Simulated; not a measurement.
Task: Charge is removed step by step from the 2s down level of B, starting from [He] 2s(up 1, down 1) 2p1. Level of theory: non-relativistic Kohn-Sham, LDA (Slater exchange, Perdew-Wang correlation), spin-polarised, spherical densities, point nucleus; open shells are filled with parallel spins first (a radial shooting solver on a logarithmic mesh with Libxc functionals). At the starting occupation the eigenvalue is -8.679 eV. Estimate the energy to remove one whole electron from this level, the eigenvalue at the end, and how far E(n) bends from a straight line.

Result: Delta-SCF 12.737 eV; final eigenvalue -15.990 eV; the deviation from the straight line is -1.017 eV at 0.5 electron removed, the largest on the grid computed. Slater's transition state (half an electron removed) gives 12.769 eV. Integrating minus the eigenvalue over the occupation (Janak's theorem) gives 12.726 eV. The mean slope of the eigenvalue, de/dn, is 7.31 eV per electron.

Run times: 11 timed runs behind this needed 0.05 to 0.06 s of wall time each (median 0.05 s), on one thread (processor not recorded).
